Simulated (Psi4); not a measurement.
The Psi4 input:
```
memory 2 GB

molecule mol {
0 1
B    -0.032519    0.082311    0.187742
F     1.168544    0.016799    0.849338
F    -0.965512   -0.714329    0.803606
C    -0.521337    1.538375   -0.284679
H    -0.739566    2.156731    0.581279
H    -1.429299    1.487690   -0.879802
H     0.240155    2.054276   -0.863611
N     0.317963   -0.849456   -1.220698
H    -0.510296   -0.927339   -1.800627
H     0.590271   -1.764103   -0.870739
H     1.086323   -0.425100   -1.728744
}

set {
  basis def2-sv(p)
  reference rks
}

energy('pbe')
print_variables()
```

### Question
What number of basis functions does PBE/def2-SV(P) run with Psi4 give?

### Answer
82

### Question
Give the dipole moment at the level PBE/def2-SV(P).

### Answer
5.42 D

### Question
What is the computed total energy (PBE/def2-SV(P))?

### Answer
-320.5292 Eh

### Question
Estimate the nuclear repulsion energy that PBE/def2-SV(P) returns for this input.

### Answer
189.1813 Eh
